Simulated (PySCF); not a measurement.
PySCF input:

```python
from pyscf import gto, scf, dft

mol = gto.M(
    atom='''
    Sb    0.00000000    0.00000000    0.00000000
    ''',
    basis='def2-tzvpd',
    ecp='def2-tzvp',
    charge=1,
    spin=2,
    symmetry='D2h',
    verbose=4,
)

mf = dft.UKS(mol, xc='m062x').density_fit(auxbasis='def2-universal-jkfit')
mf.grids.level = 4
mf.conv_tol = 1e-9
mf.max_cycle = 100
mf.max_memory = 1500
mf.kernel()
if not mf.converged:
    mf = mf.newton()
    mf.kernel(mf.make_rdm1())
mf.analyze()
```

Problem. What final total energy does it print?

Solution. -239.82529 Eh (M06-2X/def2-TZVPD).
